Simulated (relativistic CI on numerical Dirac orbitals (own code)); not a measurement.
# Electric-dipole transitions in Lr⁶⁶⁺

Method of calculation: Dirac-Coulomb-Breit CI, orbitals from a KLI potential per configuration, model QED, unscaled Slater integrals (own radial code, finite nucleus).

Configuration list (outside the closed core [Ar] 3d10): 4s2 4p6 4d, 4s2 4p6 4f, 4s2 4p5 4d2, 4s2 4p5 4d 4f, 4s 4p6 4d2, 4s 4p6 4d 4f, 4s2 4p6 5s, 4s2 4p6 5p, 4s2 4p6 5d, 4s2 4p5 4d 5s, 4p6 4d2 4f, 4s2 4p6 5f, 4s 4p6 4f 5s, 4s2 4p5 4d 5p, 4s2 4p6 5g, 4s2 4p5 4d 5d, 4s 4p6 4d 5s, 4p6 4d3, 4p5 4d4, 4p5 4d3 4f, 4p6 4d 4f2, 4p6 4f3, 4p5 4d2 4f2, 4p5 4d 4f3, 4p6 4f2 5s, 4s 4p6 4f2, 4s 4p5 4f3, 4s 4p6 4f 5p, 4s 4p5 4f2 5p, 4p6 4f2 5p. Double excitations out of closed p, d and f shells are left out; levels of such configurations are missing from the list, as are those of other unlisted configurations, and high levels can miss mixing partners. These lack a partner that the ground configuration has and come out too high: 4s2 4p5 4d 5s, 4s2 4p5 4d 5p, 4s2 4p5 4d 5d, 4s2 4p6 5d, 4s2 4p6 5f.

| λ vac (Å) | Lower | Upper | A (s⁻¹) | E lower (eV) | E upper (eV) |
| --- | --- | --- | --- | --- | --- |
| 5.8004 | 4s2 4p6 4d 2D_3/2 [1] | 4s2 4p5 4d 5d 2F°_5/2 [326] | 6.01e+13 | 0.00 | 2137.50 |
| 5.8008 | 4s2 4p6 4d 2D_5/2 [2] | 4s2 4p5 4d 5d 2F°_7/2 [369] | 4.50e+13 | 107.89 | 2245.24 |
| 6.1742 | 4s2 4p6 4d 2D_3/2 [1] | 4s2 4p6 5f 2F°_5/2 [289] | 6.01e+13 | 0.00 | 2008.11 |
| 6.4683 | 4s2 4p6 4d 2D_5/2 [2] | 4s2 4p6 5f 2F°_7/2 [290] | 6.85e+13 | 107.89 | 2024.69 |
| 7.3626 | 4s2 4p6 4f 2F°_7/2 [24] | 4s2 4p6 5g 2G_9/2 [330] | 1.05e+14 | 455.53 | 2139.51 |
| 7.7510 | 4s2 4p6 4d 2D_5/2 [2] | 4s2 4p5 4d 5s 2F°_7/2 [236] | 2.36e+13 | 107.89 | 1707.49 |
| 14.229 | 4s2 4p6 4d 2D_3/2 [1] | 4s2 4p5 4d2 2D°_3/2 [107] | 3.30e+13 | 0.00 | 871.33 |
| 14.308 | 4s2 4p6 4d 2D_5/2 [2] | 4s2 4p5 4d2 2P°_3/2 [118] | 2.11e+13 | 107.89 | 974.44 |
| 14.352 | 4s2 4p6 4d 2D_5/2 [2] | 4s2 4p5 4d2 2F°_7/2 [117] | 2.10e+13 | 107.89 | 971.77 |
| 14.402 | 4s2 4p6 4d 2D_5/2 [2] | 4s2 4p5 4d2 2D°_5/2 [116] | 2.18e+13 | 107.89 | 968.76 |
| 15.891 | 4s2 4p5 4d2 2H°_11/2 [13] | 4s 4p6 4d2 2G_9/2 [130] | 1.19e+13 | 378.50 | 1158.72 |
| 15.901 | 4s2 4p5 4d2 2G°_7/2 [6] | 4s 4p6 4d2 4F_5/2 [121] | 1.37e+13 | 271.31 | 1051.02 |
| 15.971 | 4s2 4p5 4d2 4G°_9/2 [9] | 4s 4p6 4d2 4F_7/2 [127] | 1.20e+13 | 371.14 | 1147.43 |
| 27.629 | 4s2 4p6 4d 2D_3/2 [1] | 4s2 4p6 4f 2F°_5/2 [23] | 5.75e+12 | 0.00 | 448.74 |
| 28.600 | 4s2 4p5 4d2 2G°_7/2 [6] | 4s2 4p5 4d 4f 2H_9/2 [44] | 2.56e+12 | 271.31 | 704.82 |
| 28.959 | 4s2 4p5 4d2 2H°_11/2 [13] | 4s2 4p5 4d 4f 2I_13/2 [73] | 2.16e+12 | 378.50 | 806.63 |
| 29.494 | 4s2 4p6 4d 2D_5/2 [2] | 4s2 4p5 4d2 2D°_5/2 [33] | 4.89e+12 | 107.89 | 528.27 |
| 29.724 | 4s2 4p6 4d 2D_5/2 [2] | 4s2 4p5 4d2 2P°_3/2 [32] | 3.62e+12 | 107.89 | 525.00 |
| 30.075 | 4s2 4p6 4d 2D_3/2 [1] | 4s2 4p5 4d2 2D°_3/2 [21] | 3.49e+12 | 0.00 | 412.25 |
| 30.639 | 4s2 4p6 4d 2D_5/2 [2] | 4s2 4p5 4d2 2F°_7/2 [31] | 2.50e+12 | 107.89 | 512.56 |

Terms are leading LS components. Brackets give the number of a level in order of energy, since labels repeat. The list gives strong lines, with weight on those to low levels, without lines whose two gauges differ by over a factor of 2.5, among the lowest 400 of 8280 levels, so that lines to higher ones, which can be the strongest, are missing. Levels whose partners in the same complex of configurations lie outside the list can be far off, and so can their lines. Rates are taken at the computed energies, electric ones in the length gauge.

At this charge energies of transitions that change n are usually good to better than 1 %, and those within a shell (Δn = 0) to a few per cent.

LS names give the leading component of a level, which can be under half, so a name can repeat, a term be missing and a line seem to break the LS rules.

The run behind this took 15 s of wall time on one thread of Arm Neoverse V1. The host was shared, so the time is rough.
